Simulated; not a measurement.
Trial structure: Ge2H10Si2 (intended: SMILES [SiH3][SiH]([GeH3])[GeH3]), torsions set: H5-Si1-Si2-Ge3 = 0 deg, Ge4-Si2-Ge3-H9 = 120 deg, Ge3-Si2-Ge4-H12 = 0 deg.

```xyz
14

Si     0.5765     1.7823    -1.0089
Si     0.5331     0.0496     0.3963
Ge    -1.4181     0.1229     1.6333
Ge     0.5920    -1.9160    -0.8185
H     -0.6445     2.5823    -0.8338
H      0.6448     1.2824    -2.3899
H      1.7580     2.6101    -0.7252
H      1.6938     0.1113     1.2966
H     -1.0671     0.2128     3.1402
H     -2.2380     1.3699     1.2150
H     -2.2460    -1.1591     1.3626
H     -0.6896    -2.7377    -0.5277
H      1.8438    -2.7337    -0.4107
H      0.6614    -1.5772    -2.3293
```
Charge 0, spin multiplicity 1.

**Question.** Does this structure survive relaxation with B3LYP (VWN5)/def2-TZVP, restricted as run, and what comes out?

**Answer.** After 7 energy evaluations the energy has fallen by 6.54 kcal/mol and the intended bonds are there. The end point (Cs): saddle of order 3, 105i, 89i, 86i cm⁻¹. The set torsions now read -3, 117, 3°. The lowest imaginary mode moves mainly H7, H5, H6. The symmetry of the start probably held the run here.
Displaced along the imaginary mode, the structure relaxes by a further 2.61 kcal/mol and now the bonds are those of the previous point (now against before: another conformation, Ge–Si–Si–H torsions 58/62/178/179° against 2/3/117/118/122/123°). The end point (Cs): minimum. The set torsions now read 58, 178, 63°.

Final geometry:
```xyz
14

Si     0.5439     1.9656    -0.9840
Si     0.5111     0.0431     0.3701
Ge    -1.4546    -0.0095     1.7494
Ge     0.6672    -1.9528    -0.9571
H      0.4827     3.1920    -0.1502
H     -0.6240     1.9585    -1.8996
H      1.7832     2.0076    -1.7999
H      1.6959     0.0819     1.2713
H     -1.5346     1.2459     2.6404
H     -2.7256    -0.0607     0.8791
H     -1.4489    -1.2505     2.6633
H     -0.5328    -2.0591    -1.9182
H      0.6766    -3.2071    -0.0613
H      1.9578    -1.9523    -1.8003
```

Bonds are judged by distance (1.2 times the sum of covalent radii, 1.32 for bridging hydrogen, 1.5 where pieces are held stiffly; atoms across a flat four-ring of two O, N, S or halogen bridges, and doubly bridged s-block atoms, are not joined).
